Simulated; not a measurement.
Basis-set series for CH5BGaN, SMILES `[GaH2][N]1BC1`. The species carries charge 0 and has multiplicity 1. All single points use the PBE0-D4/def2-TZVP geometry.

| functional | basis | functions | energy (Eh) | HOMO (eV) | LUMO (eV) |
| --- | --- | --- | --- | --- | --- |
| PBE0-D4 | def2-TZVPP | 211 | -2045.18929 | -7.54 | -1.59 |
| PBE0-D4 | def2-QZVPP | 410 | -2045.24039 | -7.55 | -1.62 |
| ωB97M-V | def2-TZVPP | 211 | -2045.42712 | -9.78 | 0.12 |
| ωB97M-V | def2-QZVPP | 410 | -2045.47630 | -9.78 | -0.03 |

(1) Give the rows for def2-SVP. (Best estimate.)

Results:

(1) Computed: 
| functional | basis | functions | energy (Eh) | HOMO (eV) | LUMO (eV) |
| --- | --- | --- | --- | --- | --- |
| PBE0-D4 | def2-SVP | 99 | -2044.81111 | -7.54 | -1.57 |
| ωB97M-V | def2-SVP | 99 | -2045.04383 | -9.76 | 0.18 |

Positive LUMOs are unbound and depend on the basis. Scalar relativity is left out up to krypton.

Wall-clock times of runs on this molecule (9 atoms): PBE0-D4/def2-SVP single point, 1.9 s; PBE0-D4/def2-TZVP vibrational analysis, 3.1 min. They ran on 2 threads of Arm Neoverse V1. The hosts were shared, so the times are rough. The program was a development build.
